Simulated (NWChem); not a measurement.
```csv
,SMILES,formula,geometry optimised at
A,C=[CH][In]([F])[F],C2H3F2In,PBE0/def2-SVP
B,[CH3][SnH2][Cl],CH5ClSn,PBE0/def2-SVP
C,F[SiH](Cl)Br,SiHBrClF,PBE0/def2-SVP
D,[F][Zn][I],ZnIF,PBE0/def2-SVP
```

**Question.** Rank by lowest singlet excitation energy, lowest first, as NWChem gives it at B3LYP/def2-SVP, full TDDFT; def2 core potentials past Kr. Flexible species stand in one conformer each, which need not be the lowest.

**Answer.** D (4.66 eV), A (5.56 eV), B (6.09 eV), C (7.36 eV)
